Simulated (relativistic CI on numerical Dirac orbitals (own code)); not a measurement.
# Inner-shell lines of Cs²⁴⁺

Computed by Dirac-Coulomb-Breit CI, KLI orbitals optimised for each configuration, QED by a radiative potential, valence Slater integrals scaled by 0.85 (own radial code, finite nucleus).

CI space (outside the closed core 1s2 2p6 3s2 3p6 3d10): 2s²4s²4p, 2s4s²4p², 2s4s²4p5p, 2s²4s4p², 2s4s4p³, 2s4s4p²5p. Levels of other configurations are missing.

The table holds the strongest lines. The upper levels have an inner-shell vacancy. Auger decay, open to those above the ionisation limit, is not computed, and radiative decays to configurations outside the model are missing too. Absolute energies can be off by a few tenths of a per cent, so close lines can change order. LS names give the leading component, which can be well under half, for lower levels too. Brackets number the levels in order of energy.

| λ (Å) | Upper | Lower | A (s⁻¹) | gA (s⁻¹) |
| --- | --- | --- | --- | --- |
| 2.18181 | 2s4s²4p² ⁴P1/2 [11] | 2s²4s²4p ²P°1/2 [1] | 2.70e+13 | 5.39e+13 |
| 2.18181 | 2s4s²4p² ²D5/2 [14] | 2s²4s²4p ²P°3/2 [2] | 1.64e+13 | 9.84e+13 |
| 2.18173 | 2s4s4p³ ⁴S°3/2 [20] | 2s²4s4p² ⁴P5/2 [5] | 2.99e+13 | 1.19e+14 |
| 2.1815 | 2s4s4p³ ⁴D°3/2 [22] | 2s²4s4p² ²D3/2 [6] | 1.49e+13 | 5.97e+13 |
| 2.17981 | 2s4s4p³ ⁴S°3/2 [20] | 2s²4s4p² ⁴P3/2 [4] | 1.50e+13 | 6.02e+13 |
| 2.17507 | 2s4s²4p² ²P1/2 [13] | 2s²4s²4p ²P°1/2 [1] | 3.57e+13 | 7.15e+13 |
| 2.17478 | 2s4s4p³ ⁴S°3/2 [20] | 2s²4s4p² ⁴P1/2 [3] | 2.96e+13 | 1.18e+14 |
| 2.17454 | 2s4s²4p² ⁴P5/2 [16] | 2s²4s²4p ²P°3/2 [2] | 1.13e+13 | 6.80e+13 |
| 2.17423 | 2s4s²4p² ²P3/2 [17] | 2s²4s²4p ²P°3/2 [2] | 4.74e+13 | 1.90e+14 |
| 2.17418 | 2s4s4p³ ⁴D°5/2 [23] | 2s²4s4p² ⁴P3/2 [4] | 1.70e+13 | 1.02e+14 |
| 2.17415 | 2s4s4p³ ⁴D°7/2 [25] | 2s²4s4p² ⁴P5/2 [5] | 1.65e+13 | 1.32e+14 |
| 2.17414 | 2s4s²4p² ²D3/2 [15] | 2s²4s²4p ²P°1/2 [1] | 3.22e+13 | 1.29e+14 |
| 2.17395 | 2s4s4p³ ²P°1/2 [29] | 2s²4s4p² ²D3/2 [6] | 2.90e+13 | 5.81e+13 |
| 2.17323 | 2s4s4p³ ²D°3/2 [30] | 2s²4s4p² ²D3/2 [6] | 3.34e+13 | 1.34e+14 |
| 2.17318 | 2s4s4p³ ²D°3/2 [24] | 2s²4s4p² ⁴P3/2 [4] | 2.55e+13 | 1.02e+14 |
| 2.17312 | 2s4s4p³ ²D°5/2 [26] | 2s²4s4p² ⁴P5/2 [5] | 2.83e+13 | 1.70e+14 |
| 2.05518 | 2s4s4p²5p ⁴D°5/2 [73] | 2s²4s4p² ⁴P3/2 [4] | 1.20e+13 | 7.20e+13 |
| 2.05512 | 2s4s4p²5p ⁴D°7/2 [83] | 2s²4s4p² ⁴P5/2 [5] | 1.31e+13 | 1.04e+14 |
| 2.05478 | 2s4s²4p5p ²D3/2 [44] | 2s²4s²4p ²P°1/2 [1] | 1.35e+13 | 5.40e+13 |
| 2.05477 | 2s4s²4p5p ²D5/2 [51] | 2s²4s²4p ²P°3/2 [2] | 1.31e+13 | 7.84e+13 |

Run time: the calculation behind this needed 0.43 s (wall time) on one thread (processor not recorded).
